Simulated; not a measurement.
The gradient vanishes at this geometry of C4H8Si (point group Cs).

```xyz
13

C      2.4114     0.4793     0.1838
C     -1.6509     0.4011     0.6842
C     -2.0456    -0.5970    -0.3675
C     -0.6302    -0.2348    -0.1697
Si     0.9848    -0.4236    -0.6128
H      2.3007     1.5598     0.0734
H      2.4702     0.2536     1.2503
H      3.3529     0.1820    -0.2818
H     -1.8915     1.4464     0.5120
H     -1.7161     0.0985     1.7255
H     -2.5537    -0.2298    -1.2544
H     -2.3783    -1.5780    -0.0407
H      1.3463    -1.3575    -1.7024
```
Charge 0, spin multiplicity 1.

Problem. Minimum or saddle, according to PBE0/def2-TZVP, restricted as run?

Solution. First-order saddle, 117i cm⁻¹. Harmonic wavenumbers (cm⁻¹): 117i, 113, 159, 224, 321, 428, 566, 714, 761, 770, 780, 880 (the lowest ones). The lowest imaginary mode moves mainly H8, H6, H7. Stepping along it and relaxing lowers the energy by 0.76 kcal/mol: the bonds are kept (that point against this one: another conformation, C–Si–C–H torsions 0/120° against 60/180°), and the point group is then Cs (minimum). Another start of this set ends 30.7 kcal/mol lower than the final point (CC1=C[SiH2]C1; Cs).
